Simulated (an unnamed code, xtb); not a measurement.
One start relaxed at several levels (xtb for GFN2-xTB, else the unnamed code in def2-TZVP with def2 ECPs; correlated levels with the program's default frozen cores; the unnamed code runs restricted): SbH3, start shape: trigonal planar.

```xyz
4

Sb     0.0000     0.0000     0.0000
H     -0.0947     1.3205    -1.2121
H     -1.4288    -0.3925     1.0132
H      1.5235    -0.9281     0.1989
```
Charge 0, spin multiplicity 1.

The start has about D3h symmetry, which a relaxation tends to keep; saddle points are then followed down their imaginary modes, and whether a run stops on one can hang on numerical noise. Bonds are judged by distance (1.2 times the sum of covalent radii, 1.32 for bridging hydrogen, 1.5 where pieces are held stiffly; atoms across a flat four-ring of two O, N, S or halogen bridges, and doubly bridged s-block atoms, are not joined).

```
level             first stationary point  lowering from it (kcal/mol)                                final structure  point group  Sb–H bonds (Å)  lowest mode (cm⁻¹)  rough cost (core-s, shared machine)
--------  ------------------------------  ---------------------------  ---------------------------------------------  -----------  --------------  ------------------  -----------------------------------
GFN2-xTB   first-order saddle, 885i cm⁻¹                         44.5  same bonds, pyramidal, angles summing to 267°          C3v           1.684                 822                                    -
HF        first-order saddle, 1226i cm⁻¹                         47.5  same bonds, pyramidal, angles summing to 281°          C3v           1.696                 885                                   30
MP2       first-order saddle, 1067i cm⁻¹                         43.6  same bonds, pyramidal, angles summing to 275°          C3v           1.687                 824                                   60
CCSD(T)                                ?                            ?  same bonds, pyramidal, angles summing to 275°          C3v               ?                   ?                                  300
```

Estimate the withheld CCSD(T) entries.


- CCSD(T), first stationary point: first-order saddle, 1135i cm⁻¹
- CCSD(T), lowering from it (kcal/mol): 45.1
- CCSD(T), Sb–H bonds (Å): 1.700
- CCSD(T), lowest mode (cm⁻¹): 812

CCSD(T): Frozen orbitals beyond the core potentials: 4.
